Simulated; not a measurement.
Ideal-gas functions of H3O3Y (`[OH][Y]([OH])[OH]`) at 298.15 K and 1 bar, from a frequency run at PBE0-D4/def2-TZVP.

Molar mass 139.93 g/mol, point group D3h (symmetry number 6), electronic degeneracy 1, moments of inertia 112.12, 112.145, 224.265 u Å². Harmonic wavenumbers (cm⁻¹, unscaled): 59, 142, 142, 195, 289, 289, 425, 425, 439, 612, 617, 617, 4004, 4004, 4005.

Use S(trans) = R[1.5 ln M + 2.5 ln T − 1.1517]; rotational temperatures θ = 24.2544 K / I; S(rot) = R[ln(√π/σ · √(T³/θAθBθC)) + 1.5]; for each mode x = 1.438777 ν̃/T, S = R[x/(eˣ − 1) − ln(1 − e⁻ˣ)] and H = RT x/(eˣ − 1); 1 cm⁻¹ = 0.0119627 kJ/mol; R = 8.31446 J/(mol·K).

Q: By hand: the entropy, in J/(mol·K).

A: Translation 170.5. Rotation: θ = 0.2163, 0.2163, 0.1082 K, giving 95.4. Vibration, mode by mode: 18.79, 11.62, 11.62, 9.12, 6.19, 6.19, 3.66, 3.66, 3.47, 1.80, 1.76, 1.76, 0.00, 0.00, 0.00, in all 79.6. Electronic 0.0. Sum 345.5 J/(mol·K).

Q: By hand: H − E and G − E in kJ/mol, counted from the electronic energy.

A: Zero-point energy ½ × 16264 × 0.0119627 = 97.3; thermal vibration 12.8; translation, rotation and pV give 4 RT = 9.9. H − E = 120.0 kJ/mol, and G − E = 120.0 − 298.15 × 345.5/1000 = 17.0 kJ/mol.

Vibration gives 23 % of the entropy, 42.0 J/(mol·K) of it from the modes under 150 cm⁻¹: soft modes count most, and the harmonic formula is weakest for them. The sum counts one conformer and one mirror image; others add a mixing term.

Wall times of runs on this molecule (7 atoms): PBE0-D4/def2-TZVP relaxation, 19 s; PBE0-D4/def2-TZVP vibrational analysis, 46 s. They ran on 4 threads of Arm Neoverse V1. The hosts were shared, and the program was a development build.
